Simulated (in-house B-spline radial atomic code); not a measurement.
Response and correlation along the 86-electron series, closed shell [Xe] 4f14 5d10 (5f5/2)6 6s2; the second-order energy is extrapolated in partial waves. Computed with an all-electron radial atomic-structure program (B-spline basis): relativistic RPA and second-order many-body perturbation theory on Dirac-Hartree-Fock.

Closed in jj coupling only.

For ions that NIST doesn't list, the configuration is carried over from the isoelectronic series.

| ion | Z | dipole polarisability (bohr³) | quadrupole polarisability (bohr⁵) | ratio of RPA to uncoupled dipole | second order correlation energy (Eh) | C6 of two such ions (Eh bohr⁶) |
| --- | --- | --- | --- | --- | --- | --- |
| Sg20+ | 106 | 0.63536 | 0.61771 | 0.80647 | -6.6142 | 1.3264 |
| Bh21+ | 107 | 0.57595 | 0.48465 | 0.80697 | -6.637 | 1.1465 |
| Hs22+ | 108 | 0.52372 | 0.39214 | 0.80742 | -6.6603 | 0.9956 |
| Mt23+ | 109 | ? | ? | ? | ? | ? |
| Ds24+ | 110 | ? | ? | ? | ? | ? |
| Rg25+ | 111 | 0.40044 | 0.2297 | 0.80869 | -6.7329 | 0.66797 |
| Cn26+ | 112 | 0.36795 | 0.19628 | 0.80909 | -6.7582 | 0.58888 |
| Fl28+ | 114 | 0.31263 | 0.14636 | 0.80989 | -6.8104 | 0.46185 |
| Mc29+ | 115 | 0.28901 | 0.12749 | 0.81029 | -6.8375 | 0.41071 |
| Lv30+ | 116 | 0.26769 | 0.1116 | 0.81072 | -6.8653 | 0.36617 |
| Ts31+ | 117 | ? | ? | ? | ? | ? |
| Og32+ | 118 | 0.23084 | 0.086663 | 0.81163 | -6.9234 | 0.2931 |

(1) Fill in the row of Mt23+.

(2) Fill in the row of Ds24+.

(3) Fill in the row of Ts31+.

(4) How fast does the dipole polarisability fall along the series?

Results:

(1) dipole polarisability (bohr³): 0.47769; quadrupole polarisability (bohr⁵): 0.32376; ratio of RPA to uncoupled dipole: 0.80787; second order correlation energy (Eh): -6.684; C6 of two such ions (Eh bohr⁶): 0.86831.

(2) dipole polarisability (bohr³): 0.43685; quadrupole polarisability (bohr⁵): 0.2712; ratio of RPA to uncoupled dipole: 0.8083; second order correlation energy (Eh): -6.7081; C6 of two such ions (Eh bohr⁶): 0.76024.

(3) dipole polarisability (bohr³): 0.24837; quadrupole polarisability (bohr⁵): 0.098138; ratio of RPA to uncoupled dipole: 0.81116; second order correlation energy (Eh): -6.8938; C6 of two such ions (Eh bohr⁶): 0.32723.

(4) From 0.6354 to 0.2308 bohr³; a fit of its logarithm against log Z from Z = 106 to 118 has slope -9.41.

Time and hardware: 12 timed runs behind this took 13 to 33 s of wall time each (median 21 s), on one thread (processor not recorded).
